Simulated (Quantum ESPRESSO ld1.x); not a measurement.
Input file for ld1.x (Quantum ESPRESSO 7.5):

```
 &input
    atom='Am',
    iswitch=1,
    rel=1,
    lsd=1,
    dft='SLA-VWN',
    config='[Hg] 5f2 6p2 7s0 6d0',
    verbosity='high',
    prefix='ld1',
    max_out_wfc=37,
    file_charge='ld1.rho',
 /
```

It prints, in part:

```
     Program LD1 v.7.5 starts

     --------------------------- All-electron run ----------------------------

     scalar relativistic calculation

     atomic number is 95.00
     dft =SLA-VWN   lsd =1 sic =0 latt =0  beta=0.20 tr2=1.0E-14
     Exchange-correlation= SLA-VWN
                           (   1   2   0   0   0   0   0)
     mesh =2145 r(mesh) =  99.29777 a.u. xmin = -8.00 dx = 0.00800
     1 Ry =  13.60569312 eV, c = 137.03599908

     n l     nl                  e(Ry)          e(Ha)          e(eV)
     1 0     1S 1( 1.00)   -9242.452823193   -4621.226411597-125749.9768161
     2 0     2S 1( 1.00)   -1760.383180078    -880.191590039 -23951.2333270
     2 1     2P 1( 3.00)   -1446.828519458    -723.414259729 -19685.1048373
     3 0     3S 1( 1.00)    -458.952845059    -229.476422529  -6244.3715678
     3 1     3P 1( 3.00)    -372.669524020    -186.334762010  -5070.4271801
     4 0     4S 1( 1.00)    -128.809766047     -64.404883023  -1752.5461481
     4 1     4P 1( 3.00)    -100.663619052     -50.331809526  -1369.5983095
     3 2     3D 1( 5.00)    -301.791518007    -150.895759004  -4106.0827811
     5 0     5S 1( 1.00)     -39.017251483     -19.508625741   -530.8567502
     5 1     5P 1( 3.00)     -30.050113180     -15.025056590   -408.8526182
     4 2     4D 1( 5.00)     -73.746197460     -36.873098730  -1003.3681316
     6 0     6S 1( 1.00)     -15.267785852      -7.633892926   -207.7288090
     5 2     5D 1( 5.00)     -20.924962472     -10.462481236   -284.6986180
     4 3     4F 1( 7.00)     -45.686029267     -22.843014633   -621.5900942
     5 3     5F 1( 2.00)     -12.228076486      -6.114038243   -166.3714562
     6 1     6P 1( 2.00)     -12.468769095      -6.234384548   -169.6462459
     7 0     7S 1( 0.00)      -8.076990595      -4.038495298   -109.8930554
     6 2     6D 1( 0.00)      -9.452528018      -4.726264009   -128.6081954
     1 0     1S 2( 1.00)   -9242.441593484   -4621.220796742-125749.8240281
     2 0     2S 2( 1.00)   -1760.375402448    -880.187701224 -23951.1275070
     2 1     2P 2( 3.00)   -1446.818567742    -723.409283871 -19684.9694373
     3 0     3S 2( 1.00)    -458.921932429    -229.460966215  -6243.9509800
     3 1     3P 2( 3.00)    -372.637179680    -186.318589840  -5069.9871129
     4 0     4S 2( 1.00)    -128.781650832     -64.390825416  -1752.1636211
     4 1     4P 2( 3.00)    -100.635925297     -50.317962649  -1369.2215167
     3 2     3D 2( 5.00)    -301.764286244    -150.882143122  -4105.7122741
     5 0     5S 2( 1.00)     -38.913661859     -19.456830929   -529.4473415
     5 1     5P 2( 3.00)     -29.924821150     -14.962410575   -407.1479333
     4 2     4D 2( 5.00)     -73.716056507     -36.858028254  -1002.9580431
     6 0     6S 2( 1.00)     -15.015210317      -7.507605159   -204.2923438
     5 2     5D 2( 5.00)     -20.771139250     -10.385569625   -282.6057464
     4 3     4F 2( 7.00)     -45.648693207     -22.824346603   -621.0821112
     5 3     5F 2( 0.00)     -12.025559331      -6.012779665   -163.6160699
     6 1     6P 2( 0.00)     -12.213992598      -6.106996299   -166.1798351
     7 0     7S 2( 0.00)      -7.950977326      -3.975488663   -108.1785575
     6 2     6D 2( 0.00)      -9.230670717      -4.615335358   -125.5896731

     final scf error:  8.4E-15 reached in  27 iterations

     Etot =  -60689.601041 Ry,  -30344.800520 Ha, -825724.087517 eV
     Total magnetization:    4.00 Bohr mag.

     Ekin =   72523.419762 Ry,   36261.709881 Ha,  986731.393506 eV
     Encl = -153617.020470 Ry,  -76808.510235 Ha,-2090066.038985 eV
     Eh   =   21361.756895 Ry,   10680.878448 Ha,  290641.508883 eV
     Exc  =    -957.757227 Ry,    -478.878614 Ha,  -13030.950921 eV
```

Run on one thread of a shared host, so times are rough (Intel(R) Xeon(R) Processor @ 2.60GHz): 1 s of CPU time, 1.1 s wall, 27 iterations on 2145 mesh points.
